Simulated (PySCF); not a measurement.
Q: Give a PBE0-D3(BJ)/def2-SVP geometry of InChI=1S/C4HF5/c5-1-2(6)3(7)4(8)9/h1H/b2-1-.

A: 
Z-matrix in Å and degrees, rows numbered from 1:
```
F 
C   1  1.3211
C   2  1.3396  1  121.43
F   3  1.3268  2  121.28  1     0.08
C   3  1.4524  2  122.67  1  -179.82
F   5  1.3350  3  115.04  2     1.21
C   5  1.3410  3  126.87  2  -178.82
F   7  1.3030  5  124.62  3     0.37
F   7  1.3044  5  122.79  3  -179.72
H   2  1.0902  1  115.70  3   180.00
```

The 3 C–C bonds span 1.340 Å (C2=C3, drawn double) to 1.452 Å (C3–C5, drawn single), a spread of 0.112 Å. The 9 heavy atoms lie in one plane (0.012 Å rms). Of the pairs four or more bonds apart, F4···F8 is among the closest relative to their van der Waals radii: 2.67 Å, 91 % of the sum of Bondi's values. The 5 C–F bonds span 1.303 Å (C7–F8, drawn single) to 1.335 Å (C5–F6, drawn single), a spread of 0.032 Å.

Level of theory: PySCF 2.14.0, PBE0-D3(BJ)/def2-SVP geometry optimisation, gas phase.

Whether it is a minimum is left open (no frequencies). One conformer, not necessarily the lowest (C2–C3–C5–F6 1°).

Cost: the PBE0-D3(BJ)/def2-SVP geometry optimisation behind this (10 atoms in its input) took 61 s of wall time on one thread of Arm Neoverse V2, with a peak memory of 0.54 GiB. The host was shared, so the time is rough.
